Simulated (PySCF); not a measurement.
Compound: CH9Ge3N.
SMILES: `[H]/N=[CH]\[GeH]([GeH3])[GeH3]`

Theory: PySCF 2.14.0, density-fitted response routines, TDDFT CAM-B3LYP/def2-SVPD, vertical, gas phase, core orbitals frozen in the response. One conformer (not necessarily the lowest) at the PBE0-D3(BJ)/def2-SVP geometry, without solvent, vibrations or thermal averaging. Relativistic effects, spin–orbit coupling among them, are left out although an element past zinc is present. Torsions of this conformer, `[H]/[N:1]=[CH:2]\[GeH:3]([GeH3:4])[GeH3:5]`: N1–C2–Ge3–Ge4 -113°.

| state | E (eV) | λ (nm) | f | main configurations (H = HOMO, L = LUMO) |
| --- | --- | --- | --- | --- |
| S1 | 4.39 | 282.4 | 0.0021 | H→L (77%), H→L+3 (9%) |
| S2 | 6.31 | 196.4 | 0.055 | H-1→L (69%), H→L+2 (13%) |
| S3 | 6.33 | 196.0 | 0.026 | H→L+2 (76%), H-1→L (12%) |
| S4 | 6.39 | 194.1 | 0.0014 | H→L+1 (74%) |
| S5 | 6.58 | 188.5 | 0.026 | H→L+3 (29%), H-1→L+2 (19%), H-1→L+1 (13%) |
| S6 | 6.69 | 185.3 | 0.124 | H→L+3 (28%), H-1→L+2 (24%), H-1→L+1 (14%) |
| S7 | 6.85 | 181.1 | 0.171 | H-1→L+1 (42%), H-1→L+2 (23%), H→L+4 (10%) |
| S8 | 7.00 | 177.0 | 0.093 | H→L+4 (38%), H-2→L (26%), H-1→L+1 (9%) |
| S9 | 7.18 | 172.7 | 0.051 | H-1→L+3 (48%), H→L+5 (20%) |
| S10 | 7.22 | 171.6 | 0.179 | H→L+5 (34%), H-1→L+4 (17%), H-2→L (12%) |

Triplets (Tamm–Dancoff): T1 3.62 eV, H→L (75%), H→L+3 (9%); T2 4.88 eV, H-3→L (19%), H-1→L (17%), H-2→L (14%); T3 5.86 eV, H-1→L+1 (35%), H-1→L (32%); T4 5.93 eV, H→L+2 (59%), H→L+4 (16%).

The lowest singlet comes at 282 nm (424 kJ/mol) in the ultraviolet; it is very weak; its leading configuration is HOMO→LUMO (77%). The most intense listed level is S10 at 7.22 eV (172 nm, f = 0.179), 2.83 eV above S1. It is the last of those listed, so stronger ones may follow. Löwdin shares by element: HOMO nitrogen 44%, carbon 20%, germanium 14% or more, hydrogen 6% or more (atoms not listed hold the other 17%); LUMO germanium 30% or more, nitrogen 26%, carbon 23% (atoms not listed hold the other 22%). Weighted by f, the mean energy of these states is 6.88 eV. The listed states span 2.83 eV, and the widest gap between neighbours is 1.92 eV (S1 to S2). Orbital energies (eV): HOMO-3 -11.11, HOMO-2 -10.05, HOMO-1 -9.14, HOMO -8.51, LUMO 0.04, LUMO+1 0.40, LUMO+2 0.64. All these states lie below the vertical ionisation energy of 9.19 eV (ΔSCF). The window holds the lowest 10 singlets.

Time: 6.7 min wall; peak memory 1.1 GiB. Hardware: an Arm Neoverse N1 with one thread, shared host with 64 logical CPUs at a one-minute load of 56.
